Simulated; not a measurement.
A nudged elastic band was laid between two geometries of C₄H₁₄N₂Si (21 atoms, charge 0, multiplicity 1).

Level of theory: RKS PBE/6-31G* in the program.

| Quantity | Value |
| --- | --- |
| movable images | 5 |
| climbing image | yes |
| spring | 5.0 eV/Å² |
| optimiser | quadratic models (default) |
| start path | through a guess of the saddle point |
| force threshold | 0.03 eV/Å |
| iteration limit | 60 |
| end points | relaxed |

Initial state:

```xyz
21
Properties=species:S:1:pos:R:3
Si 0.208 0.718 0.830
H 0.452 1.723 1.916
N 1.790 0.051 0.494
C 1.959 -1.216 -0.205
H 1.045 -1.826 -0.113
H 2.180 -1.087 -1.287
H 2.797 -1.794 0.237
C 2.989 0.878 0.486
H 3.297 1.183 -0.538
H 2.825 1.792 1.081
H 3.842 0.330 0.937
N -0.759 1.579 -0.347
C -1.545 0.882 -1.356
H -1.756 -0.150 -1.030
H -2.517 1.393 -1.512
H -1.036 0.834 -2.343
C -0.510 2.976 -0.673
H 0.088 3.104 -1.602
H -1.467 3.517 -0.820
H 0.032 3.470 0.152
H -0.627 -0.472 1.196
```

Final state:

```xyz
21
Properties=species:S:1:pos:R:3
Si -0.183 1.133 1.281
H 1.955 -0.262 1.833
N 1.723 0.082 0.890
C 1.658 -1.067 -0.037
H 0.925 -1.793 0.344
H 1.311 -0.701 -1.016
H 2.642 -1.559 -0.165
C 2.746 1.069 0.486
H 2.440 1.507 -0.477
H 2.780 1.872 1.238
H 3.747 0.609 0.376
N -0.617 1.614 -0.374
C -1.210 0.794 -1.421
H -1.395 -0.224 -1.046
H -2.180 1.218 -1.764
H -0.560 0.726 -2.323
C -0.449 2.999 -0.795
H 0.255 3.096 -1.652
H -1.414 3.445 -1.121
H -0.059 3.601 0.042
H -0.827 -0.276 1.206
```

Question: What changes between the two ends?

Answer: Bonds broken: Si1–H2. Bonds formed: H2–N3.

Question: What energy profile does the band end with?

Answer: It converged. The highest image is number 3 of 0 to 6, 2.54 eV above the first end and 1.33 eV above the last; the last end lies 1.21 eV above the first. Neighbouring images differ by up to 2.2 eV, so the band resolves the path poorly. A vibrational analysis at the climbing image gives one clearly imaginary mode, 1317i cm⁻¹: a first-order saddle point. The orbitals stay closed-shell, which can raise the energy where a bond breaks towards radicals; this wasn't checked here.

```csv
image,path coordinate (Å),energy (eV),Si1–H2 (Å),H2–N3 (Å)
0,0.00,0.00,1.50,2.57
1,1.13,0.01,1.50,2.60
2,2.27,0.31,1.49,2.37
3,3.40,2.54,1.65,1.43
4,4.68,1.26,2.54,1.03
5,5.96,1.22,2.61,1.03
6,7.25,1.21,2.61,1.03
```

Question: What is the geometry of the highest image?

Answer: 
```xyz
21
Properties=species:S:1:pos:R:3:forces:R:3
Si -0.024 0.671 0.911 0.00 0.00 0.00
H 1.336 0.466 1.816 0.00 0.00 0.00
N 1.776 -0.002 0.535 -0.01 0.00 0.01
C 2.083 -1.381 0.166 0.00 0.00 0.00
H 1.377 -2.062 0.665 0.00 0.00 0.00
H 1.994 -1.529 -0.931 0.00 0.00 0.00
H 3.112 -1.657 0.469 0.00 0.00 0.00
C 2.749 0.984 0.081 0.00 0.00 0.00
H 2.722 1.111 -1.020 0.00 0.00 0.00
H 2.501 1.963 0.538 0.00 0.00 0.00
H 3.779 0.704 0.376 0.00 0.00 0.00
N -0.763 1.654 -0.337 0.00 0.00 0.00
C -1.464 1.120 -1.498 0.00 0.00 0.00
H -1.646 0.041 -1.369 0.00 0.00 0.00
H -2.444 1.623 -1.633 0.00 0.00 0.00
H -0.885 1.263 -2.436 0.00 0.00 0.00
C -0.581 3.098 -0.387 0.00 0.00 0.00
H 0.045 3.412 -1.250 0.00 0.00 0.00
H -1.557 3.618 -0.480 0.00 0.00 0.00
H -0.093 3.448 0.538 0.00 0.00 0.00
H -0.729 -0.660 0.750 0.00 0.00 0.00
```

The band took 34 iterations and of the order of 21 core-minutes.

Run time: 5.5 min on 4 threads of Arm Neoverse V2 (shared host), peak memory 0.23 GiB.
